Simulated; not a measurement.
Reactions of `O=CCOCO`.

Isolated molecules relaxed with PBE0-D4/def2-TZVP; ΔE leaves out vibrations. CCSD(T)/CBS adds triple-zeta CCSD(T) − MP2 to the extrapolated MP2 energy (def2 sets, frozen cores). This one scheme is used for every species. Functionals use def2-TZVPP. Elements past krypton have def2 core potentials. For Sb outer-core shells are correlated without core-valence functions, which leaves a few kJ/mol of doubt a bond. Each species was taken in one conformer, which may not be the lowest.

```json
{"reaction": "`O=CCOCO` + `C=CCl` → `OC/C=C/Cl` + `O=CCO`", "CCSD(T)/CBS(def2) (kJ/mol)": "?"}
{"reaction": "`O=CCOCO` + `[NH2][SbH2]` → `O=C[NH][SbH2]` + `COCO`", "CCSD(T)/CBS(def2) (kJ/mol)": "-70"}
{"reaction": "`O=CCOCO` + `NCF` → `O=CNCF` + `COCO`", "CCSD(T)/CBS(def2) (kJ/mol)": "-42"}
{"reaction": "`O=CCOCO` + `FC(F)F` → `O=CCC(F)(F)F` + `OCO`", "CCSD(T)/CBS(def2) (kJ/mol)": "-57"}
{"reaction": "`O=CCOCO` + `BS` → `BSCO` + `O=CCO`", "CCSD(T)/CBS(def2) (kJ/mol)": "-13"}
```

Q: Fill in the missing values. (An estimate is asked.)

A: the program gave: `O=CCOCO` + `C=CCl` → `OC/C=C/Cl` + `O=CCO`: -23.7 kJ/mol.

Largest T1 diagnostic: 0.017, for `O=C[NH][SbH2]`.

Wall times of runs on species here (5 to 12 atoms): PBE0-D4/def2-TZVPP single point (14 runs), 0.55 to 3 s each; PBE0-D4/def2-TZVP vibrational analysis (10 runs), 8 s to 2.5 min each. They ran on 2 to 4 threads of various AMD EPYC, Arm Neoverse and Intel Xeon processors. The hosts were shared, so the times are rough. The program was a development build.
